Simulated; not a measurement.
Md X, 92 electrons, occupied as [Rn] 5f6. Calculated with a radial shooting solver on a logarithmic mesh with Libxc functionals: scalar-relativistic Kohn-Sham, PBE, spin-polarised, spherical densities, finite nucleus; open shells are filled with parallel spins first (spin-orbit coupling, left out, can overturn this in heavy ions); Fermi nuclear charge, rms radius 5.89 fm (estimated from 0.836 A^(1/3) + 0.57 fm).

Radial electron density D(r) = 4 pi r^2 rho(r):

```
   r/bohr * D(r) (the largest magnitude, 203, reaches the edge; | marks zero)
0.0006681 |     *
0.0007715 |      *
 0.000891 |        *
 0.001029 |         *
 0.001198 |           *
 0.001384 |             *
 0.001598 |                *
  0.00186 |                  *
 0.002148 |                     *
 0.002481 |                        *
 0.002865 |                           *
 0.003336 |                              *
 0.003852 |                                 *
 0.004449 |                                    *
 0.005179 |                                      *
 0.005981 |                                       *
 0.006908 |                                        *
 0.007978 |                                        *
 0.009287 |                                      *
  0.01073 |                                     *
  0.01239 |                                   *
  0.01442 |                                  *
  0.01665 |                                   *
  0.01923 |                                     *
  0.02221 |                                         *
  0.02586 |                                              *
  0.02986 |                                                   *
  0.03449 |                                                      *
  0.04015 |                                                      *
  0.04637 |                                                  *
  0.05355 |                                              *
  0.06185 |                                           *
    0.072 |                                            *
  0.08315 |                                                *
  0.09603 |                                                    *
   0.1118 |                                                     *
   0.1291 |                                               *
   0.1491 |                                       *
   0.1722 |                                  *
   0.2005 |                                   *
   0.2315 |                                       *
   0.2674 |                                       *
   0.3113 |                                 *
   0.3595 |                        *
   0.4151 |                 *
   0.4794 |              *
   0.5582 |             *
   0.6446 |            *
   0.7444 |          *
   0.8667 |       *
    1.001 |     *
    1.156 |    *
    1.335 |  *
    1.554 | *
    1.795 |*
    2.073 *
    2.413 *
    2.787 *
    3.218 *
    3.717 *
```

D(r) has 4 maxima, at r = 0.00702, 0.0368, 0.104, 0.251 bohr, and minima at 0.0148, 0.0649, 0.181 bohr, inside which lie 1.81, 10.68, 30.15 electrons.

The run behind this took 0.33 s of wall time on one thread (processor not recorded).
